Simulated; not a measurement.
Input file:

```yaml
crystal:
  periodic: [false, false, false]
  atoms:
    - { symbol: Ge, position_ang: [-0.001759, 0.0, -0.017566] }
    - { symbol: Cl, position_ang: [-0.006825, 0.0, 2.447823] }
    - { symbol: H, position_ang: [1.462978, 0.0, -0.454173] }
    - { symbol: H, position_ang: [-0.729687, 1.266105, -0.468812] }
    - { symbol: H, position_ang: [-0.729686, -1.266105, -0.468814] }
    - { symbol: H, position_ang: [0.006578, 0.0, 4.022941] }
magnetization:
  spin_polarized: true
  initial_magnetization: 1
basis:
  gaussian: { orbitals: def2-SVP }
hamiltonian:
  xc: hf
md:
  timestep: 0.5
  n_steps: 200
  ensemble: nve
  temperature: 300.0
  initial_velocities: maxwell_boltzmann
  seed: 7799
```

Run as:

```bash
$ dft run input.yaml --threads 1 --pin off --max-ram 2048MiB --backend cpu --events-out ev --progress --plain --runs-dir out
```

Hardware: 1 thread of Arm Neoverse V2 (shared host).

Problem. Roughly how long does this run take, and how much memory?

Solution. 3.2 min, with a peak of 0.15 GiB, for 201 ionic steps.
